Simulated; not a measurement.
## Nudged elastic band run: Li$_{20}$Pt

Input:

```yaml
crystal:
  lattice:
    - [6.98, 0.0, 0.0]
    - [0.0, 6.98, 0.0]
    - [0.0, 0.0, 19.98]
  atoms:
    - { symbol: Li, position: [0.0, 0.0, 0.0500501] }
    - { symbol: Li, position: [0.5, 0.0, 0.0500501] }
    - { symbol: Li, position: [0.0, 0.5, 0.0500501] }
    - { symbol: Li, position: [0.5, 0.5, 0.0500501] }
    - { symbol: Li, position: [0.24949617, 0.25059554, 0.12926106] }
    - { symbol: Li, position: [0.75016461, 0.25046489, 0.13023883] }
    - { symbol: Li, position: [0.24948982, 0.74987304, 0.130298] }
    - { symbol: Li, position: [0.74971303, 0.75030487, 0.13347027] }
    - { symbol: Li, position: [0.00201072, 0.00372499, 0.20370351] }
    - { symbol: Li, position: [0.4964847, 0.00356614, 0.20346237] }
    - { symbol: Li, position: [0.00218239, 0.49780336, 0.20406672] }
    - { symbol: Li, position: [0.49635927, 0.49793586, 0.20376632] }
    - { symbol: Li, position: [0.24949264, 0.25046367, 0.28318995] }
    - { symbol: Li, position: [0.7485573, 0.25044056, 0.27992217] }
    - { symbol: Li, position: [0.24946621, 0.75157833, 0.27995346] }
    - { symbol: Li, position: [0.74856522, 0.75162971, 0.28249627] }
    - { symbol: Li, position: [-0.01583579, -0.01316914, 0.36842671] }
    - { symbol: Li, position: [0.51347054, -0.01340227, 0.36846691] }
    - { symbol: Li, position: [-0.01554138, 0.51549865, 0.3684424] }
    - { symbol: Li, position: [0.51329409, 0.51584042, 0.36840559] }
    - { symbol: Pt, position: [0.74895286, 0.75109475, 0.39917103] }
basis:
  ecutwfc: 420.0
kpoints:
  mp_grid: { grid: [3, 3, 1] }
hamiltonian:
  xc: lda
scf:
  occupations: { method: gaussian, width: 0.1 }
  lower_state_search: "off"
neb:
  images: 3
  f_tol: 0.05
  initial_path: idpp
  max_iterations: 79
  constraints: [{ sites: [0, 1, 2, 3] }]
  final_atoms:
    - { symbol: Li, position: [0.0, 0.0, 0.05005005] }
    - { symbol: Li, position: [0.5, 0.0, 0.05005005] }
    - { symbol: Li, position: [0.0, 0.5, 0.05005005] }
    - { symbol: Li, position: [0.5, 0.5, 0.05005005] }
    - { symbol: Li, position: [0.26249664, 0.23742048, 0.12695519] }
    - { symbol: Li, position: [0.74341687, 0.27474183, 0.13712908] }
    - { symbol: Li, position: [0.22502527, 0.75655637, 0.13720398] }
    - { symbol: Li, position: [0.77467052, 0.72520954, 0.1376496] }
    - { symbol: Li, position: [-0.04266904, 0.00795109, 0.22182175] }
    - { symbol: Li, position: [0.52132197, -0.02143219, 0.18534238] }
    - { symbol: Li, position: [0.0570886, 0.44247558, 0.20681271] }
    - { symbol: Li, position: [0.49164478, 0.54237091, 0.22180491] }
    - { symbol: Li, position: [0.33075498, 0.16898737, 0.27648374] }
    - { symbol: Li, position: [0.7187286, 0.24055636, 0.29465679] }
    - { symbol: Li, position: [0.25906135, 0.78102824, 0.29493882] }
    - { symbol: Li, position: [0.84412875, 0.65542603, 0.27604776] }
    - { symbol: Li, position: [-0.1018662, -0.0586613, 0.36873858] }
    - { symbol: Li, position: [0.45901726, 0.03991355, 0.39590484] }
    - { symbol: Li, position: [0.09399064, 0.40535206, 0.35657552] }
    - { symbol: Li, position: [0.55752225, 0.60191984, 0.36889264] }
    - { symbol: Pt, position: [0.60491386, 0.89455857, 0.29687577] }
  order_check: true
```

Run as:

```bash
$ dft run input.yaml --threads 2 --pin off --max-ram 5120MiB --backend cpu --events-out ev --progress --plain --runs-dir out
```

Output, in part (warnings, iteration lines):

```
NEB end point (image 0): max|allowed force component| = 1.245e-2 eV/Å (the criterion of neb.relax_end_points is 1.000e-2)
NEB end point (image 4): max|allowed force component| = 9.351e-3 eV/Å (the criterion of neb.relax_end_points is 1.000e-2)
NEB iter   1: max|band force component| = 1.709e0 eV/Å  barrier→ = 0.7713 eV  barrier← = 1.9998 eV  Δτ_max = 0.2000 Å  (45 SCF iters)
NEB iter   2: max|band force component| = 9.835e-1 eV/Å  barrier→ = 0.2473 eV  barrier← = 1.4758 eV  Δτ_max = 0.2000 Å  (29 SCF iters)
NEB iter   3: max|band force component| = 6.864e-1 eV/Å  barrier→ = 0.0899 eV  barrier← = 1.3184 eV  Δτ_max = 0.2000 Å  (29 SCF iters)
NEB iter   4: max|band force component| = 1.984e-1 eV/Å  barrier→ = 0.0486 eV  barrier← = 1.2771 eV  CI = image 1  Δτ_max = 0.1992 Å  (28 SCF iters)
NEB iter   5: max|band force component| = 1.535e-1 eV/Å  barrier→ = 0.0399 eV  barrier← = 1.2683 eV  CI = image 1  Δτ_max = 0.1999 Å  (27 SCF iters)
NEB iter   6: max|band force component| = 9.752e-2 eV/Å  barrier→ = 0.0312 eV  barrier← = 1.2597 eV  CI = image 1  Δτ_max = 0.1832 Å  (26 SCF iters)
NEB iter   7: max|band force component| = 1.135e-1 eV/Å  barrier→ = 0.0394 eV  barrier← = 1.2678 eV  CI = image 1  Δτ_max = 0.0941 Å  (25 SCF iters)
NEB iter   8: max|band force component| = 1.188e-1 eV/Å  barrier→ = 0.0372 eV  barrier← = 1.2657 eV  CI = image 1  Δτ_max = 0.0457 Å  (24 SCF iters)
NEB iter   9: max|band force component| = 6.763e-2 eV/Å  barrier→ = 0.0341 eV  barrier← = 1.2626 eV  CI = image 1  Δτ_max = 0.0466 Å  (22 SCF iters)
NEB iter  10: max|band force component| = 3.500e-2 eV/Å  barrier→ = 0.0315 eV  barrier← = 1.2600 eV  CI = image 1  Δτ_max = 0.0673 Å  (22 SCF iters)
NEB iter  11: max|band force component| = 9.993e-2 eV/Å  barrier→ = 0.0284 eV  barrier← = 1.2569 eV  CI = image 1  Δτ_max = 0.0924 Å  (8 SCF iters)
NEB iter  12: max|band force component| = 7.288e-2 eV/Å  barrier→ = 0.0276 eV  barrier← = 1.2561 eV  CI = image 1  Δτ_max = 0.0931 Å  (24 SCF iters)
NEB iter  13: max|band force component| = 8.038e-2 eV/Å  barrier→ = 0.0274 eV  barrier← = 1.2559 eV  CI = image 1  Δτ_max = 0.0929 Å  (23 SCF iters)
NEB iter  14: max|band force component| = 5.194e-2 eV/Å  barrier→ = 0.0274 eV  barrier← = 1.2559 eV  CI = image 1  Δτ_max = 0.0413 Å  (23 SCF iters)
NEB iter  15: max|band force component| = 1.832e-2 eV/Å  barrier→ = 0.0274 eV  barrier← = 1.2559 eV  CI = image 1  Δτ_max = 0.0000 Å  (276 SCF iters)
```

The run converged. The band force fell under the threshold earlier too, but the program's further tests of the path sent the band on. By the program's own check the climbing image is a first-order saddle point (lowest curvatures found: -0.12 and 0.06 eV/Å²). Limits of this set-up: coarse k mesh, thin slab, slab without dipole correction, a typed lattice constant that wasn't relaxed here.

Final band (atoms are numbered from 1 in the order of the input):

| image | path coordinate (Å) | energy (eV) | Li16–Li18 (Å) | Li19–Pt21 (Å) | Li9–Pt21 (Å) |
| --- | --- | --- | --- | --- | --- |
| 0 | 0.00 | 0.000 | 2.89 | 2.40 | 4.63 |
| 1 | 1.00 | 0.027 | 3.11 | 2.44 | 4.36 |
| 2 | 2.65 | -0.433 | 4.04 | 2.60 | 3.02 |
| 3 | 4.31 | -0.946 | 4.52 | 3.90 | 2.83 |
| 4 | 5.96 | -1.228 | 4.49 | 4.97 | 2.99 |

Run time: 12 min on 2 threads of Intel(R) Xeon(R) Platinum 8488C (Sapphire Rapids), with other jobs on the host, peak memory 2 GiB.
